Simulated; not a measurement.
Reaction (homolysis of the Cl–Si bond): `CN[SiH](Cl)Cl` → Cl• + `CN[SiH]Cl`•

Gas-phase electronic energies from the program, PBE0-D4/def2-TZVP geometries. CCSD(T)/CBS adds triple-zeta CCSD(T) − MP2 to the extrapolated MP2 energy (def2 sets, frozen cores). This one scheme is used for every species, atoms too. Functionals use def2-TZVPP. B3LYP here is the variant with VWN-RPA as its local correlation; programs differ in this. HSE06 is defined as in plane-wave codes. No spin–orbit coupling; open shells (•) take unrestricted orbitals. Spin–orbit coupling would lower the free atoms: a little for Cl. Each species was taken in one conformer, which may not be the lowest.

Task: What is ΔE at CCSD(T)/CBS? (Estimate.)

Result: The calculation gave: +115.8 kcal/mol.

Task: What do these levels give: revPBE-D4, r2SCAN0-D4, HSE06-D4, BLYP, r2SCAN, B3LYP, r2SCANh, CAM-B3LYP, LC-ωPBE, HF/def2-SVP, MP2/def2-SVP, MP2/def2-TZVPP? (Best estimate.)

Result: The calculation gave: revPBE-D4 108.5, r2SCAN0-D4 111.0, HSE06-D4 112.2, BLYP 103.4, r2SCAN 111.3, B3LYP 106.5, r2SCANh 111.0, CAM-B3LYP 109.2, LC-ωPBE 110.7, HF/def2-SVP 86.4, MP2/def2-SVP 109.2, MP2/def2-TZVPP 117.5 kcal/mol.

Largest T1 diagnostic among the species: 0.014.

Leaving LDA and LC-ωPBE aside and taking each functional with its dispersion term where it has one, the values, not all of them listed here, spread over 9.9 kcal/mol, from BLYP-D4 to ωB97M-V. LDA lies +15.2 kcal/mol from PBE without D4, its usual overbinding. From PBE to PBE0 (25 % exact exchange), in def2-TZVPP and without D4, ΔE moves by +0.8 kcal/mol. The D4 term adds +2.6 kcal/mol with B3LYP and +1.4 kcal/mol with PBE0; it sums over pairs of atoms, weighted by their polarisabilities, and B3LYP, whose exchange is more repulsive, gets the larger term.

Wall times of runs on species here (9 to 10 atoms): revPBE-D4/def2-TZVPP single point (2 runs), 1.7 to 2.4 s each; PBE-D4/def2-TZVPP single point (2 runs), 2.2 to 2.6 s each; PBE0-D4/def2-TZVPP single point (2 runs), 2.9 to 3.6 s each; B97M-V/def2-TZVPP single point (2 runs), 5.5 to 11 s each; PBE0-D4/def2-TZVP relaxation (2 runs), 29 to 40 s each; CCSD(T)/def2-TZVPP single point (2 runs), 1.7 to 3.3 min each. They ran on 4 threads of Arm Neoverse V2 or Intel Xeon Platinum 8488C. The hosts were shared, so the times are rough. The program was a development build.
